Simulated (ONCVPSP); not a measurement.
## molybdenum (Mo): ONCV pseudisation with PBE, scalar-relativistic reference atom.

molybdenum, optimised norm-conserving Vanderbilt (ONCV), made with ONCVPSP 4.0.1 (PBE, scalar-relativistic). Core [Kr], reference 4d5 5s1. Waves: 5s: rc 2.40 bohr, ncon 4, nbas 9, qcut 2.4 1/bohr, 2 projectors, debl 2.1 Ha; p scattering state at 0.23 Ha: rc 2.40 bohr, ncon 3, nbas 7, qcut 3 1/bohr, 2 projectors, debl 0.4 Ha; 4d: rc 1.70 bohr, ncon 4, nbas 8, qcut 6.7 1/bohr, 3 projectors, debl 2.7 Ha; f scattering state at 0.06 Ha: rc 1.80 bohr, ncon 4, nbas 7, qcut 6.3 1/bohr, 2 projectors, debl 2.2 Ha. Local part: polynomial inside 1.35 bohr (lpopt 2, dvloc0 2 Ha). Core correction: none.

All-electron outer shells of the reference configuration (PBE, scalar-relativistic, ld1.x):

```tsv
shell	level (eV)	outermost node (bohr)	outermost maximum (bohr)
4p	-38.49	0.52	1.08
5s	-4.09	1.34	2.93
4d	-3.75	0.53	1.38
```

Estimate the cutoffs (Ha) at which the residual kinetic energy of the hardest occupied pseudo-wave falls to 1 and 0.1 mHa per electron.

18 Ha and 22 Ha. The cutoffs count occupied waves only; projector 2 of the f channel, the hardest unoccupied one, needs 49 Ha at the loose tolerance.

What does a ghost test show?

Ghosts flagged at negative energy: p at -31.3 eV; GHOST(+) flagged for s at 33.6 eV. A true bound ghost makes a file unfit for plane-wave use.

Which valence shell sets the plane-wave cutoff?

4d: 18 Ha for 1 mHa per electron, against 3 Ha for 5s.

Tests: 4d5 5s0; 4d4 5s0; 4d3 5s0; 4d4 5s1 5p1. Which has the largest error in its energy relative to the reference configuration, and how large is it?

4d4 5s0, with +78 meV (all-electron minus pseudo) on +22.35 eV.

Time and hardware: the ONCVPSP run behind this took 4.6 s of wall time on one thread (processor not recorded).
